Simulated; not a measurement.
Species: Th50+. Configuration: [Kr] 4d4. Calculated with a radial shooting solver on a logarithmic mesh with Libxc functionals: Dirac Kohn-Sham, PBE, spin-unpolarised, spherical densities, finite nucleus; open shells fill j = l - 1/2 first; Fermi nuclear charge, rms radius 5.7848 fm.

Unscreened Slater integrals over Kohn-Sham orbitals (hartree). Large and small components are both included. Empty in this configuration: 4d5/2.

integral,value
"F0(4d3/2,4d3/2)",2.8621
"F2(4d3/2,4d3/2)",1.4464
"F0(4d3/2,4p3/2)",2.7962
"F2(4d3/2,4p3/2)",1.4134
"G1(4d3/2,4p3/2)",1.6996
"G3(4d3/2,4p3/2)",1.1007
"F0(4d3/2,4p1/2)",2.9156
"G1(4d3/2,4p1/2)",1.8653
"F0(4d3/2,4s1/2)",2.8924
"G2(4d3/2,4s1/2)",1.4221
"F0(4d3/2,4d5/2)",2.8296
"F2(4d3/2,4d5/2)",1.4317
"G2(4d3/2,4d5/2)",1.4196
"G4(4d3/2,4d5/2)",0.96861
"F0(4p3/2,4p3/2)",2.7460
"F2(4p3/2,4p3/2)",1.4186
"F0(4p3/2,4p1/2)",2.8533
"G2(4p3/2,4p1/2)",1.4016
"F0(4p3/2,4s1/2)",2.8327
"G1(4p3/2,4s1/2)",1.8649
"F0(4p3/2,4d5/2)",2.7670
"F2(4p3/2,4d5/2)",1.4058
"G1(4p3/2,4d5/2)",1.7198
"G3(4p3/2,4d5/2)",1.1095
"F0(4p1/2,4p1/2)",2.9826
"F0(4p1/2,4s1/2)",2.9563
"G1(4p1/2,4s1/2)",1.9564
"F0(4p1/2,4d5/2)",2.8809
"G3(4p1/2,4d5/2)",1.1636
"F0(4s1/2,4s1/2)",2.9335
"F0(4s1/2,4d5/2)",2.8592
"G2(4s1/2,4d5/2)",1.4131
"F0(4d5/2,4d5/2)",2.7987
"F2(4d5/2,4d5/2)",1.4199
"F4(4d5/2,4d5/2)",0.96825

The calculation behind this took 0.09 s of wall time on one thread (processor not recorded).
